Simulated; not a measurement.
Reactions of `O[C]1([GaH2])C=N1`.

Gas-phase electronic energies from the program, PBE0-D4/def2-TZVP geometries. CBS: MP2 limit from def2 TZ/QZ plus the TZ coupled-cluster correction, frozen cores. This one scheme is used for every species, atoms too. For atomizations the MP2-based limit and the directly extrapolated one differ by several kJ/mol either way, and by 10 to 25 for some Ge, Se and Sn compounds, so smaller differences from it don't rank the levels. DFT in def2-TZVPP. Open shells (•) are unrestricted, without spin–orbit coupling. Spin–orbit coupling would lower the free atoms: a little for C, O; clearly for Ga. For Ga outer-core shells are correlated without core-valence functions, so the limit isn't a true one: a few kJ/mol of doubt a bond, and 10 to 20 or more in all where bonds break to atoms. Scalar relativity is left out up to krypton. Each species was taken in one conformer, which may not be the lowest. Close contacts that the SMILES don't draw, and that count in the energies: Ga···S 2.62 Å in `S[CH2][GaH2]`; Ga···N 2.42 Å in `O=[C]1N[CH2][GaH]1`.

| reaction | ωB97X-V (kcal/mol) | CCSD/CBS(def2) (kcal/mol) | HF/CBS(def2) (kcal/mol) |
| --- | --- | --- | --- |
| `O[C]1([GaH2])C=N1` + `OB(Cl)CF` → `FC[B](Cl)[GaH2]` + `OC1(O)C=N1` | 36.0 | 38.1 | 36.5 |
| `O[C]1([GaH2])C=N1` + `COCC(F)(F)F` → `FC(F)(F)C[O][GaH2]` + `CC1(O)C=N1` | -37.6 | -37.9 | -39.6 |
| `O[C]1([GaH2])C=N1` + CH₃NH₂ → `CNC1(O)C=N1` + `[GaH3]` | 1.4 | 4.7 | 0.0 |
| `O[C]1([GaH2])C=N1` + `NCS` → `S[CH2][GaH2]` + `NC1(O)C=N1` | -13.1 | -13.0 | -11.0 |
| `O[C]1([GaH2])C=N1` + tetramethylsilane → `C[Si](C)(C)[GaH2]` + `CC1(O)C=N1` | 0.4 | 0.9 | -0.4 |
| `O[C]1([GaH2])C=N1` → `[CH3][GaH][N]=C=O` | -91.8 | -92.0 | -103.0 |
| `O[C]1([GaH2])C=N1` → `O=[C]1N[CH2][GaH]1` | -45.3 | -43.3 | -43.4 |
| `O[C]1([GaH2])C=N1` + NH₃ → `NC1(O)C=N1` + `[GaH3]` | 4.1 | 7.3 | 0.9 |
| `O[C]1([GaH2])C=N1` + `CN(C)[SiH3]` → `C[N]([SiH3])[GaH2]` + `CC1(O)C=N1` | -29.8 | -31.0 | -30.8 |
| `O[C]1([GaH2])C=N1` → 2 C• + Ga• + 4 H• + N• + O• | 759.3 | 736.1 | 483.3 |

(1) Give the CCSD(T)/CBS values in the same order. (An estimate is asked.)

Largest T1 diagnostic: 0.017, for `O=[C]1N[CH2][GaH]1`.

## Answers

(1) The program gave: 38.7, -37.5, 5.2, -13.4, 1.4, -91.2, -43.6, 8.1, -31.0, 754.7 kcal/mol.

Wall-clock times of runs on species here (4 to 17 atoms): PBE0-D4/def2-TZVPP single point (20 runs), 0.46 to 7 s each on 2 to 4 threads, plus one NVIDIA H100 GPU for 2 of the runs; wB97X-V/def2-TZVPP single point (20 runs), 1.9 to 14 s each on 2 to 4 threads, plus one NVIDIA H100 GPU for 2 of the runs; CCSD(T)/def2-TZVPP single point (20 runs), 1.6 s to 8.4 min each on 2 to 4 threads, plus one NVIDIA H100 GPU for 3 of the runs; PBE0-D4/def2-TZVP vibrational analysis (17 runs), 7.5 s to 5.1 min each on 2 to 4 threads. They ran on various AMD EPYC, Arm Neoverse and Intel Xeon processors (where recorded). Some hosts and some GPUs were shared with other jobs. The program was a development build.
